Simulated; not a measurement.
A structure relaxed at PBE0-D4/def2-TZVP, charge 0, multiplicity 1:

Cartesian coordinates in Å:
```
C 0.028 1.835 0.491
Al 0.974 0.141 0.487
Cl 2.592 -0.134 -0.862
Cl 1.131 -0.958 2.298
As -0.722 -1.507 -0.726
H -0.190 2.180 -0.523
H -0.912 1.773 1.045
H 0.638 2.606 0.972
H -2.057 -1.020 -1.228
H -0.270 -2.202 -1.982
H -1.212 -2.713 0.029
```

(1) Give its formula and SMILES.

(2) Point group (tolerance 0.08 Å, 0.16 Å for H)?

(3) Summarise the bond lengths by kind.

Results:

(1) CH6AlAsCl2, `[CH3][Al-]([Cl])([Cl])[AsH3+]`.

(2) Cs.

(3) 1 × Al–C 1.940 Å; 3 × C–H 1.093 to 1.094 Å; 2 × Al–Cl 2.124 Å; 1 × Al–As 2.658 Å; 3 × As–H 1.505 to 1.508 Å.

Program: an electronic-structure code.

Wall times of runs on this molecule (11 atoms): PBE0-D4/def2-TZVP relaxation, 35 s; PBE0-D4/def2-TZVP vibrational analysis, 4.9 min. They ran on 4 threads of Arm Neoverse V2. The hosts were shared, and the program was a development build.
